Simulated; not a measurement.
Cm LVI, 41 electrons, occupied as [Kr] 4d5.

All-electron calculation, Dirac Kohn-Sham, PBE, spin-unpolarised, spherical densities, finite nucleus; open shells fill j = l - 1/2 first; Fermi nuclear charge, rms radius 5.8153 fm. Program: a radial shooting solver on a logarithmic mesh with Libxc functionals.

Energy parts (eV):
| part | energy |
|---|---|
| total | -790662.81 |
| kinetic | 1005734.92 |
| electron-nucleus | -1938860.12 |
| Hartree | 153231.55 |
| exchange-correlation | -10769.15 |

Orbitals (lengths in bohr, moments of r in powers of bohr):
orbital  occ.  eigenvalue (eV)  <1/r>      <r^2>
1s1/2       2        -131320.3  132.4  0.0002319
2s1/2       2        -27326.17  33.83   0.003387
2p1/2       2        -26523.40  33.84   0.002307
2p3/2       4        -21781.08  23.96   0.003463
3s1/2       2        -9109.325  12.39    0.02151
3p1/2       2        -8746.253  12.30    0.01918
3p3/2       4        -7613.440  9.696    0.02486
3d3/2       4        -7050.236  9.572    0.01847
3d5/2       6        -6824.389  9.071    0.01995
4s1/2       2        -4184.386  5.800    0.08664
4p1/2       2        -4020.448  5.720    0.08421
4p3/2       4        -3649.894  4.819     0.1019
4d3/2       4        -3399.568  4.695    0.09424
4d5/2       1        -3325.501  4.519    0.09897

The highest occupied level is 4d5/2 at -3325.5 eV. Summed over all electrons, <r^2> = 1.625 bohr^2, which gives a Langevin (diamagnetic) susceptibility term of -1.29 x 10^-6 cm^3/mol. The electron density at the nucleus is 8.669e+06 e/bohr^3. For comparison, the ionisation energy in NIST's Atomic Spectra Database is 3360 eV (theoretical). In exact Kohn-Sham theory the highest level is minus the ionisation energy, but local and semilocal functionals leave it too shallow, through self-interaction and a potential that decays too fast; potentials with the right tail come closer.

Beside tabulated values, note that spin-unpolarised runs miss the spin-polarisation part of the exchange energy of open shells.

Cost: the run behind this took 0.09 s of wall time on one thread (processor not recorded).
